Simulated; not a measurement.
Reaction (cleavage of the Si–B bond): `F[SiH]1CB1[SiH3]` + `OB(Cl)CF` → `FCB(Cl)O[SiH3]` + `F[SiH]1BC1`

Isolated molecules relaxed with PBE0-D4/def2-TZVP; ΔE leaves out vibrations. CBS: MP2 limit from def2 TZ/QZ plus the TZ coupled-cluster correction, frozen cores. DFT in def2-TZVPP. One conformer a species, not always the lowest.

`F[SiH]1CB1[SiH3]`:

Z-matrix (Å, degrees):
```
Si
C 1 2.032
B 1 1.876 2 44.3
F 1 1.595 2 126.9 3 -102.5
H 1 1.477 2 102.5 3 136.6
H 2 1.101 1 79.6 3 -140.9
H 2 1.089 1 147.7 3 110.0
Si 3 1.986 1 139.0 2 -137.9
H 8 1.490 3 112.7 1 131.1
H 8 1.489 3 111.2 1 9.4
H 8 1.490 3 109.1 1 -109.0
```

`OB(Cl)CF`:

Z-matrix (Å, degrees):
```
C
F 1 1.378
B 1 1.580 2 114.3
H 1 1.099 2 108.1 3 -122.5
H 1 1.099 2 108.1 3 122.5
Cl 3 1.749 1 121.0 2 0.3
O 3 1.349 1 121.4 2 -179.8
H 7 0.961 3 114.5 1 0.1
```

`FCB(Cl)O[SiH3]`:

```xyz
11

F     0.506   -0.844   -2.456
C     0.941   -1.357   -1.248
B     0.402   -0.547   -0.012
Cl    0.904   -1.128    1.594
O    -0.388    0.518   -0.136
Si   -1.102    1.557    0.953
H     0.626   -2.406   -1.179
H     2.038   -1.364   -1.245
H    -1.855    2.539    0.143
H    -2.018    0.797    1.836
H    -0.054    2.235    1.752
```

`F[SiH]1BC1`:

Z-matrix (Å, degrees):
```
Si
B 1 1.887
C 1 2.007 2 44.8
F 1 1.601 2 125.6 3 74.0
H 1 1.483 2 129.7 3 -102.1
H 2 1.186 1 139.7 3 132.6
H 3 1.099 1 81.4 2 135.4
H 3 1.089 1 144.8 2 -112.2
```

Question: Is it downhill or uphill in electronic energy at CCSD(T)/CBS, and by how much? (An estimate is asked.)

Answer: The calculation gave: Downhill: ΔE = -19.4 kcal/mol.

Question: What do these levels give: PBE-D4, ωB97X-V, r2SCAN, MP2/def2-TZVPP, HF/def2-QZVPP, HF/CBS(def2)? (Best estimate.)

Answer: The calculation gave: PBE-D4 -13.4, ωB97X-V -19.2, r2SCAN -17.8, MP2/def2-TZVPP -19.3, HF/def2-QZVPP -26.8, HF/CBS(def2) -26.9 kcal/mol.

Largest T1 diagnostic among the species: 0.014.

In def2-TZVPP, CCSD(T) changes the Hartree–Fock value by +7.7 kcal/mol (the triples alone add +1.1 kcal/mol) and MP2 changes it by +6.9 kcal/mol. From PBE to PBE0 (25 % exact exchange), in def2-TZVPP and without D4, ΔE moves by −2.1 kcal/mol.

Wall times of runs on species here (8 to 11 atoms): PBE-D4/def2-TZVPP single point (4 runs), 2.5 to 2.8 s each on 2 to 4 threads; PBE0-D4/def2-TZVPP single point (4 runs), 2.8 to 3.3 s each on 2 to 4 threads; wB97X-V/def2-TZVPP single point (4 runs), 8 to 9 s each on 2 to 4 threads; PBE0-D4/def2-TZVP relaxation (4 runs), 32 to 44 s each on 2 to 4 threads; PBE0-D4/def2-TZVP vibrational analysis (2 runs), 94 s to 2 min each on 2 threads; CCSD(T)/def2-TZVPP single point (4 runs), 50 s to 3.9 min each on 2 to 4 threads. They ran on Arm Neoverse V1 or Arm Neoverse V2. The hosts were shared, and the program was a development build.
